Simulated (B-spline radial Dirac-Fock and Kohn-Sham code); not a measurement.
**Ra⁴⁹⁺: scattering cross sections and density moments**

System: radium as Ra⁴⁹⁺, [Kr] 4d3.

Method: relativistic Hartree-Fock (Dirac-Fock) wave functions, averaged over the configuration. Computed with a radial B-spline solver.

| Property | Result |
| --- | --- |
| Sum of ⟨r⟩ | 6.746 bohr |
| Sum of ⟨r²⟩ | 1.819 bohr² |
| Sum of ⟨1/r⟩ | 635.68 per bohr |
| Langevin diamagnetic susceptibility | -1.44 × 10⁻⁶ cm³/mol |
| Lamb shielding (α²/3)Σ⟨1/r⟩ | 11280 ppm |

Coherent scattering is the Thomson cross section weighted by f₀², without anomalous dispersion; incoherent scattering is Klein-Nishina weighted by S. The Lamb formula is the non-relativistic shielding expression. Electron correlation is left out. A dash stands where the photon energy is too low for the impulse approximation behind that column.

```
hν (keV)  coherent (b)  incoherent (b)  incoherent per electron (b)
       1          1010               –                            –
       5         958.2               –                            –
  8.0478         883.4               –                            –
 17.4793         605.0           4.510                        0.116
      30         364.1           7.743                        0.199
      50         193.6           10.71                        0.275
     100         68.70           13.36                        0.343
    1000         1.078           8.045                        0.206
```

Incoherent scattering overtakes coherent scattering between 100 and 1000 keV.
